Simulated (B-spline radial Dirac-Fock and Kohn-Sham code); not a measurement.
**Energy-loss ionisation edge P2 of Og**

System: neutral oganesson in the configuration [Rn] 5f14 6d10 7s2 7p6 (predicted ground configuration). Calculated with an atomic code on a B-spline grid, using the first Born approximation with generalised oscillator strengths from a Dirac-Hartree-Slater potential (longitudinal and transverse terms; continuum final states only, so no white lines or fine structure). The edge is taken at 181.9 eV (orbital energy of the model).

Generalised oscillator strength df/dE of the whole subshell in 10⁻³ per eV, against momentum transfer:

```tsv
q (1/a₀)	50 eV above	65 eV above	200 eV above	300 eV above
0.0400	4.57	3.81	1.07	0.540
0.0695	4.58	3.82	1.07	0.540
0.121	4.61	3.84	1.07	0.542
0.210	4.68	3.90	1.09	0.548
0.365	4.91	4.08	1.13	0.565
0.634	5.54	4.60	1.25	0.618
1.10	7.12	5.87	1.65	0.789
1.91	9.36	7.54	2.92	1.39
3.33	7.83	5.17	4.96	3.37
5.78	2.44	1.27	1.68	2.84
10.0	0.109	0.0638	0.0405	0.0644
17.5	0.00555	0.00333	0.00338	0.00417
30.3	7.72e-05	6.29e-05	8.55e-05	0.000108
```

As q goes to zero the values tend to the optical oscillator strength. At 300 eV above the edge the largest value on this grid is at q = 3.33 per a₀; a free electron at rest would take up the loss of 482 eV at q = 5.95 per a₀, where the Bethe ridge forms once the loss is well above the edge energy.
